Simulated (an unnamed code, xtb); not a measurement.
One start relaxed at several levels (xtb for GFN2-xTB, else the unnamed code in def2-TZVPD; the unnamed code runs restricted): C2H3O2 (charge -1), drawn as CC(=O)[O-].

```xyz
7

O     -0.9492     1.6144    -0.4563
C      0.0891    -0.4513     0.4837
O      0.5457     0.4005    -1.6977
C     -0.0733     0.5477    -0.6113
H      1.1397    -0.8092     0.5205
H     -0.1663     0.0113     1.4600
H     -0.5856    -1.3133     0.3011
```
Charge -1, spin multiplicity 1.

Bonds are judged by distance (1.2 times the sum of covalent radii, 1.32 for bridging hydrogen, 1.5 where pieces are held stiffly; atoms across a flat four-ring of two O, N, S or halogen bridges, and doubly bridged s-block atoms, are not joined).

```csv
level,first stationary point,lowering from it (kcal/mol),final structure,point group,C–C bonds (Å),C–O bonds (Å),C–H bonds (Å),lowest mode (cm⁻¹),"rough cost (core-s, shared machine)"
GFN2-xTB,minimum,0.0,same bonds,C1,1.585,1.239,1.089 to 1.090,23,-
PBE0-D3(BJ),very flat minimum (lowest mode 19 cm⁻¹; its symmetry is not resolved),0.0,same bonds,C1,1.551,1.249 to 1.250,1.093 to 1.096,19,200
```
